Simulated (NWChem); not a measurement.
System: C₃H₄O₃; SMILES CC1OC(=O)O1

The following NWChem deck was run.

```
start job
memory heap 200 mb stack 900 mb global 1100 mb
geometry units angstroms noautoz
  C     -0.496425     2.007112     0.000000
  C      0.453158     0.853965     0.000000
  O      0.203386    -0.124699     1.009757
  C     -0.011135    -1.010223     0.000000
  O     -0.283989    -2.154925     0.000000
  O      0.203386    -0.124699    -1.009757
  H     -0.328674     2.627106    -0.892304
  H     -1.534073     1.645889     0.000000
  H     -0.328674     2.627106     0.892304
  H      1.514172     1.153457     0.000000
end
basis spherical
  C library cc-pvdz
  O library cc-pvdz
  H library cc-pvdz
end
dft
  xc xtpss03 ctpss03
  iterations 150
  mulliken
end
task dft energy
```

Parts of the log:

```
             Northwest Computational Chemistry Package (NWChem) 7.3.0
             --------------------------------------------------------

 CS  symmetry detected

                             Geometry "geometry" -> ""
                             -------------------------

 Output coordinates in angstroms (scale by  1.889725989 to convert to a.u.)

  No.       Tag          Charge          X              Y              Z
 ---- ---------------- ---------- -------------- -------------- --------------
    1 C                    6.0000    -0.48692047    -2.01097230     0.00000000
    2 C                    6.0000     0.45746667    -0.85356623     0.00000000
    3 O                    8.0000     0.20329568     0.12396453     1.00975700
    4 C                    6.0000    -0.01520577     1.00851477     0.00000000
    5 O                    8.0000    -0.29320528     2.15197804     0.00000000
    6 O                    8.0000     0.20329568     0.12396453    -1.00975700
    7 H                    1.0000    -0.31638276    -2.63020557    -0.89230400
    8 H                    1.0000    -1.52618257    -1.65441975     0.00000000
    9 H                    1.0000    -0.31638276    -2.63020557     0.89230400
   10 H                    1.0000     1.51981690    -1.14828332     0.00000000

 Effective nuclear repulsion energy (a.u.)     243.8408003228

      Symmetry information
      --------------------

 Group name             Cs
 Group number              2
 Group order               2
 No. of unique centers     8

                                 NWChem DFT Module
                                 -----------------

 Summary of "ao basis" -> "ao basis" (spherical)
 ------------------------------------------------------------------------------
       Tag                 Description            Shells   Functions and Types
 ---------------- ------------------------------  ------  ---------------------
 C                          cc-pvdz                  6       14   3s2p1d
 O                          cc-pvdz                  6       14   3s2p1d
 H                          cc-pvdz                  3        5   2s1p

      Symmetry analysis of basis
      --------------------------

        a'         67
        a"         37

            General Information
            -------------------
          SCF calculation type: DFT
          Wavefunction type:  closed shell.
          No. of atoms     :    10
          No. of electrons :    46
           Alpha electrons :    23
            Beta electrons :    23
          Charge           :     0
          Spin multiplicity:     1
          Use of symmetry is: on ; symmetry adaption is: on
          Maximum number of iterations: 150
          AO basis - number of functions:   104
                     number of shells:    48
          Convergence on energy requested:  1.00D-06
          Convergence on density requested:  1.00D-05
          Convergence on gradient requested:  5.00D-04

              XC Information
              --------------
                  TPSS metaGGA Exchange Functional  1.000
             TPSS03 metaGGA Correlation Functional  1.000

             Grid Information
             ----------------
          Grid used for XC integration:  medium
          Radial quadrature: Mura-Knowles
          Angular quadrature: Lebedev.
          Tag              B.-S. Rad. Rad. Pts. Rad. Cut. Ang. Pts.
          ---              ---------- --------- --------- ---------
          C                   0.70       49          10.0       434
          O                   0.60       49          12.0       434
          H                   0.35       45          10.0       434
          Grid pruning is: on
          Number of quadrature shells:   380
          Spatial weights used:  Erf1

      Superposition of Atomic Density Guess
      -------------------------------------

 Sum of atomic energies:        -339.28656763

      Non-variational initial energy
      ------------------------------

 Total energy =    -342.540813
 1-e energy   =    -947.491219
 2-e energy   =     361.109606
 HOMO         =      -0.361746
 LUMO         =       0.107565

      Symmetry analysis of molecular orbitals - initial
      -------------------------------------------------

  Numbering of irreducible representations:

     1 a'          2 a"

  Orbital symmetries:

     1 a'          2 a'          3 a"          4 a'          5 a'
     6 a'          7 a'          8 a'          9 a"         10 a'
    11 a'         12 a'         13 a"         14 a'         15 a'
    16 a'         17 a"         18 a'         19 a'         20 a"
    21 a"         22 a"         23 a'         24 a'         25 a'
    26 a"         27 a'         28 a'         29 a"         30 a'
    31 a'         32 a'         33 a"

     ---------------------------------------------
      Total Density - Mulliken Population Analysis
     ---------------------------------------------

    Atom       Charge   Shell Charges
 -----------   ------   -------------------------------------------------------
    1 C    6     6.22   2.00  0.73  0.40  2.07  0.98  0.03
    2 C    6     5.45   2.00  0.69  0.45  1.57  0.59  0.16
    3 O    8     8.52   2.00  0.87  0.92  2.92  1.79  0.01
    4 C    6     4.93   2.00  0.65  0.31  1.39  0.33  0.26
    5 O    8     8.70   2.00  0.89  0.89  3.07  1.84  0.01
    6 O    8     8.52   2.00  0.87  0.92  2.92  1.79  0.01
    7 H    1     0.89   0.67  0.19  0.03
    8 H    1     0.91   0.67  0.21  0.03
    9 H    1     0.89   0.67  0.19  0.03
   10 H    1     0.96   0.71  0.22  0.02

[...]
```

Level: TPSS/cc-pVDZ. Coordinates come from a PBE0/def2-SVP optimisation.
